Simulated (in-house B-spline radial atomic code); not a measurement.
Configurations of the seaborgium ion Sg²⁺, with energies counted from [Rn] 5f14 6d3 7s1. Method: Dirac-Hartree-Fock, average of configuration, Fermi nucleus of rms radius 5.96664 fm. Calculated with an all-electron radial atomic-structure program (B-spline basis). Energies include first-order Breit, QED and recoil terms.

Occupations are held fixed; configurations that lie above the ionisation limit could autoionise.

| configuration | E - E(ref) (eV) | highest orbital | its <r> (bohr) |
| --- | --- | --- | --- |
| [Rn] 5f14 6d3 10p1 | 20.478 | 10p3/2 | 17.22 |
| [Rn] 5f13 6d3 7s1 8p1 | 45.46 | 8p3/2 | 7.149 |
| [Rn] 5f13 6d3 7s1 8g1 | 52.259 | 8g7/2 | 28.53 |
| [Rn] 5f13 6d3 7s1 11g1 | 53.164 | 11g7/2 | 56.97 |
| [Xe] 4f14 5d10 5f14 5g1 6s2 6p5 6d3 7s1 | 63.586 | 5g7/2 | 9.112 |
| [Xe] 4f14 5d10 5f14 6s2 6p5 6d3 7s1 10g1 | 67.267 | 10g7/2 | 46.48 |

(1) Order these further configurations by energy, lowest first.
A. [Rn] 5f14 6d2 7s1 9p1
B. [Rn] 5f14 6d2 7s1 7g1
C. [Rn] 5f14 6d2 7s1 11p1
D. [Rn] 5f14 6d2 6f1 7s1
E. [Xe] 4f14 5d10 5f14 6s2 6p5 6d4 7s1

(2) How far above the reference does [Rn] 5f14 6d2 7s1 11g1 lie?

(3) How far above the reference does [Rn] 5f14 6d3 11p1 lie?

## Answers

(1) D (16.029 eV), A (18.65 eV), C (21.334 eV), B (21.46 eV), E (43.705 eV).

(2) 22.953 eV; its least bound orbital is 11g7/2 with <r> = 56.97 bohr.

(3) 21.455 eV; its least bound orbital is 11p3/2 with <r> = 23.65 bohr.

Timing: 14 timed runs behind this took 1.5 to 5.9 s of wall time each (median 3 s), on one thread (processor not recorded).
